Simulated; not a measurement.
# Reading a saddle point

A first-order saddle point of CH3BClF, closed shell, PBE0-D4/def2-TZVP, with one imaginary mode of 380i cm⁻¹:

```
atom    x (Å)    y (Å)    z (Å)
  B1  -0.6232  -0.4868   0.0997
 Cl2   0.6271  -0.6933  -1.9072
  C3  -0.0120   0.6736   0.6143
  H4   0.9935  -0.2495  -0.6496
  F5  -1.2591  -1.6045   0.1589
  H6  -0.0748   0.8710   1.6806
  H7   0.3483   1.4897   0.0032
```

Computed with an electronic-structure code (basis: def2-TZVPP and def2-QZVPP); correlated methods freeze the cores. Extrapolation: Hartree–Fock as exp(−7.88 √X), correlation as X^−2.97.

Q: Which contacts change along the imaginary mode, and what lies on either side? (Judge from chemistry; the calculation decides.)

A: The calculation gives: The step is CH₃BClF ([CH3][B]([F])[Cl]) → CH₂BF ([CH2][B][F]) + HCl, with the molecules in contact on both sides. Shortening one way: Cl2–H4; lengthening the same way: B1–Cl2, C3–H4.
```json
{"pair": "Cl2–H4", "one side (Å)": "3.18", "saddle (Å)": "1.38", "other side (Å)": "1.32"}
{"pair": "B1–Cl2", "one side (Å)": "1.76", "saddle (Å)": "2.37", "other side (Å)": "3.69"}
{"pair": "C3–H4", "one side (Å)": "1.10", "saddle (Å)": "1.86", "other side (Å)": "2.05"}
```

Q: Which side is lower, and how far does the saddle lie above each? (Judge from chemistry; the value comes from the calculation.)

A: The calculation gives: The side with B1–Cl2, C3–H4 short is lower by 315.5 kJ/mol; the saddle lies 350.1 kJ/mol above it and 34.6 kJ/mol above the other (CCSD(T) at an estimated basis limit (MP2 extrapolated from triple and quadruple zeta, plus CCSD(T) − MP2 in triple zeta); electronic energies).

No T1 diagnostic of these runs exceeds 0.013.

Labels in which every atom is bracketed show which atoms are joined, not bond orders.

For scale, one of the runs: CCSD(T)/def2-TZVPP, 177 basis functions, launched by `dft run in.yaml --threads 2 --pin off --events-out ev --progress --plain --max-ram 4352MiB`. Time: 47 s of wall clock on 2 CPU threads of an Arm Neoverse V1; the host was shared. Peak host memory: 1.7 GiB.
